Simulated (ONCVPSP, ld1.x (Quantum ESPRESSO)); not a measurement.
## Pseudopotentials across the periodic table

Generated with ld1.x 7.5 (TM, RRKJ, ultrasoft, PAW), atompaw 4.2 or ONCVPSP 4.0.1. The cutoff is in Ry: for ld1.x and atompaw files where the sum of valence levels is converged to 10 mRy in a Bessel basis, for ONCV files where the hardest occupied wave has 1 mHa per electron of residual kinetic energy. The error is the largest all-electron minus pseudo excitation energy over each file’s own four to seven test configurations (ionisations up to +4, promotions, holes and added fractions of an electron), all of which were solved. The labels leave out finer settings (local radius, basis sizes, second energies), which also bear on the numbers. Spin-polarised tests are not counted. The rows are a selection from randomly drawn settings: files with unsolved tests, undetermined cutoffs or missed reference levels are left out.

A true bound ghost makes a file unfit for plane-wave use even where its test errors are small: the radial tests pick states by their node count and pass the ghost by.

| element | potential | cutoff (Ry) | largest error (meV) | bound ghosts |
| --- | --- | --- | --- | --- |
| F | ultrasoft, revPBE, scalar-relativistic, rc 0.80/1.55/1.30 (spd), local smoothed, core correction no, reference 2s2 2p5 | 30 | +191 | none |
| Ne | TM, PBE, scalar-relativistic, rc 0.50/0.80/0.80 (spd), local smoothed, core correction yes, reference 2s2 2p6 | 300 | +281 | none |
| Pb | TM, PBE, fully relativistic, rc 1.70/2.25/1.95/2.20 (spdf), local s, core correction yes, reference 5d10 6s2 6p1 | 50 | -213 | none |
| Pb | TM, PBE, scalar-relativistic, rc 1.95/2.40/1.30 (spd), local p, core correction yes, reference 5d10 6s1 6p3 | 80 | -44 | none |
| Ac | ONCV, LDA (Perdew-Wang 92), scalar-relativistic, rc 2.70/3.20/4.00/3.65 (spdf), local smoothed, core correction no, reference 6s2 6p6 6d1 7s1.75 7p0.25, qcut 5.4/4.1/3.3/2.6, projectors 2/2/2/2 | 17 | -82 | none |
| Th | ONCV, PBE, scalar-relativistic, rc 2.65/2.05/2.80/2.65 (spdf), local smoothed, core correction yes, reference 6s2 6p6 6d2 7s2, qcut 5.2/3.9/3.4/4.7, projectors 2/3/2/2 | 73 | -17 | p |

**Question.** Fill in the row for Hg: ONCV, PBEsol, scalar-relativistic, rc 1.50/1.50/2.20 (spd), local smoothed, core correction yes, reference 5s2 5p6 5d10 6s2, qcut 10.6/7.2/7.2, projectors 2/2/2.

**Answer.** cutoff 72 Ry, largest error -302 meV, bound ghosts: none.

**Question.** Fill in the row for Sn: ONCV, PW91, scalar-relativistic, rc 1.55/1.40/1.40 (spd), local d, core correction yes, reference 4s2 4p6 4d10 5s2 5p2, qcut 10.2/10.9/12.2, projectors 2/2/0.

**Answer.** cutoff 91 Ry, largest error -354 meV, bound ghosts: none.

Cost: 8 timed runs behind this took 2.4 to 9.8 s of wall time each (median 4.6 s), on one thread (processor not recorded).
